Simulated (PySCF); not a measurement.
The PySCF input:
```python
from pyscf import gto, scf, dft

mol = gto.Mole()
mol.atom = '''
    B    -1.217552   -0.068170   -0.396021
    H    -1.851941   -0.292983    0.591343
    H    -1.697534    0.981410   -0.750546
    H    -1.173623   -0.665544   -1.429990
    O     1.176999    0.325613    0.334961
    C     0.232478   -0.381156    0.148268
'''
mol.basis = 'pcseg-1'
mol.charge = 0
mol.spin = 2
mol.verbose = 4
mol.build()

mf = dft.UKS(mol)
mf.xc = 'm062x'
mf.kernel()
mf.analyze()
```

What does this run give for the <S^2>, total energy, nuclear repulsion energy, HOMO energy, dipole moment?


```yaml
"<S^2>": 2.007
total_energy: -139.7132 Eh
nuclear_repulsion_energy: 55.4104 Eh
HOMO energy: -6.83 eV
dipole_moment: 2.46 D
```

These values belong to the triplet set by `mol.spin = 2`, an excited state of borane carbonyl (H3B–CO), whose ground state is a closed-shell singlet. Other triplet solutions weren't searched for.
